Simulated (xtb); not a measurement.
MoS$_{4}$, charge -2, singlet, geometry from GFN2-xTB (such geometries of metal compounds can be far from the true shape); GFN2-xTB in xtb.

This input is right and runs as meant.

Input for xtb:
```
$ xtb mol.xyz --gfn 2 --chrg -2 --uhf 0 --json

# file mol.xyz
5

Mo     0.00000000    -0.00000000    -0.00000000
S      1.33367722    -0.57974290    -1.66020450
S      1.16980167     0.14940601     1.86556094
S     -0.92468172     1.95352237    -0.44697852
S     -1.57879717    -1.52318548     0.24162208
```

It converges to -15.65440 Eh.

Edit:
```diff
-$ xtb mol.xyz --gfn 2 --chrg -2 --uhf 0 --json
+$ xtb mol.xyz --gfn 2 --chrg -2 --uhf 1 --json
```

### Question
What does the program do after this edit?

### Answer
--uhf was given the multiplicity, not the number of unpaired electrons. The program accepts it and gives the same energy as the correct input, -15.65440 Eh, so here the slip does no harm.

Edit:
```diff
-$ xtb mol.xyz --gfn 2 --chrg -2 --uhf 0 --json
+$ xtb mol.xyz --gfn 2 --chrg -2 --uhf 0 --iterations 3 --json
```

### Question
What happens when this is run?

### Answer
--iterations 3 is too few SCF cycles. The run doesn't converge: `-1- scf: Self consistent charge iterator did not converge`.

Edit:
```diff
-$ xtb mol.xyz --gfn 2 --chrg -2 --uhf 0 --json
+$ xtb mol.xyz --gfn 2 --chrg -2 --uhf 0 --charge=0 --json
```

### Question
Predict the outcome of the edited job.

### Answer
An option is misspelt. The program ignores the option; the run is otherwise unchanged.

Edit:
```diff
-S     -1.57879717    -1.52318548     0.24162208
+S    -1.57879717   -1.52318548
```

### Question
What happens when this is run?

### Answer
The z coordinate of atom 5 was lost. The program stops before any SCF cycle: `-1- Error: Could not parse coordinates from xyz file`.
